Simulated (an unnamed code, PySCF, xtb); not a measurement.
Gas-phase reaction R1 + R2 + R3 → P1, each structure at its B3LYP-D3(BJ)/def2-SVP stationary point, reached from a drawn start (curvature not checked).
R1: BH5O6Si (SMILES OB(O)O[Si](O)(O)O), charge 0, multiplicity 1.
P1, BFH8O7Si (SMILES F.O.OB(O)O[Si](O)(O)O) (charge 0, multiplicity 1):
```json
[
 {"atom": "O", "x (Å)": "-1.8194", "y (Å)": "0.4171", "z (Å)": "1.4173"},
 {"atom": "Si", "x (Å)": "-0.4782", "y (Å)": "0.9376", "z (Å)": "0.6296"},
 {"atom": "O", "x (Å)": "-0.7410", "y (Å)": "1.7540", "z (Å)": "-0.7532"},
 {"atom": "O", "x (Å)": "0.4685", "y (Å)": "1.8769", "z (Å)": "1.6178"},
 {"atom": "O", "x (Å)": "0.4340", "y (Å)": "-0.4591", "z (Å)": "0.3404"},
 {"atom": "B", "x (Å)": "1.8085", "y (Å)": "-0.6775", "z (Å)": "0.4562"},
 {"atom": "O", "x (Å)": "2.2736", "y (Å)": "-1.8235", "z (Å)": "-0.1064"},
 {"atom": "O", "x (Å)": "2.6249", "y (Å)": "0.1962", "z (Å)": "1.0909"},
 {"atom": "H", "x (Å)": "-2.1620", "y (Å)": "-0.4364", "z (Å)": "1.1116"},
 {"atom": "H", "x (Å)": "-1.2247", "y (Å)": "1.2288", "z (Å)": "-1.4387"},
 {"atom": "H", "x (Å)": "0.3845", "y (Å)": "2.8312", "z (Å)": "1.4981"},
 {"atom": "H", "x (Å)": "3.2238", "y (Å)": "-1.9273", "z (Å)": "0.0272"},
 {"atom": "H", "x (Å)": "2.1328", "y (Å)": "0.9518", "z (Å)": "1.4625"},
 {"atom": "F", "x (Å)": "-1.5037", "y (Å)": "-1.8997", "z (Å)": "-0.2601"},
 {"atom": "H", "x (Å)": "-0.6250", "y (Å)": "-1.5451", "z (Å)": "-0.0458"},
 {"atom": "O", "x (Å)": "-1.8049", "y (Å)": "-0.1328", "z (Å)": "-2.3535"},
 {"atom": "H", "x (Å)": "-1.1125", "y (Å)": "-0.4141", "z (Å)": "-2.9682"},
 {"atom": "H", "x (Å)": "-1.8793", "y (Å)": "-0.8778", "z (Å)": "-1.7259"}
]
```
R2, HF (SMILES F) (charge 0, multiplicity 1):
```xyz
2

F      0.0000     0.0000    -0.4624
H      0.0000     0.0000     0.4624
```
R3, H2O (SMILES O) (charge 0, multiplicity 1):
```xyz
3

O      0.000     0.000     0.401
H      0.000     0.757    -0.200
H      0.000    -0.757    -0.200
```

```
level                    reaction energy (kcal/mol)
-----------------------  --------------------------
GFN1-xTB                                     -19.67
GFN2-xTB                                     -23.38
PBE-D4/def2-TZVPP                            -23.20
BLYP/def2-TZVPP                              -16.04
BLYP-D3(BJ)/def2-TZVPP                       -21.74
r2SCAN/def2-TZVPP                            -20.91
r2SCAN-D4/def2-TZVPP                         -21.85
B3LYP-D3(BJ)/def2-TZVPP                      -21.12
PBE0/def2-TZVPP                              -18.33
PBE0-D3(BJ)/def2-TZVPP                       -20.96
PBE0-D4/def2-TZVPP                           -20.88
M06-2X/def2-TZVPP                            -19.93
wB97X-V/def2-TZVPP                           -19.60
wB97M-V/def2-TZVPP                           -20.07
MP2/cc-pV(D+d)Z                              -28.02
MP2/cc-pV(T+d)Z                              -21.02
MP2/cc-pV(Q+d)Z                              -18.32
SCS-MP2/cc-pV(D+d)Z                          -25.53
SCS-MP2/cc-pV(Q+d)Z                          -15.41
CCSD(T)/cc-pV(D+d)Z                          -27.01
```

P less R. No zero-point or thermal terms. One arrangement of each flexible species, with no search for the lowest. No counterpoise correction.

Frozen-core correlation throughout.

Run with the unnamed code with Gaussian orbitals; PySCF for M06-2X and the D3/D4 terms; xtb for the GFN methods. All values are computed, each at the level named.
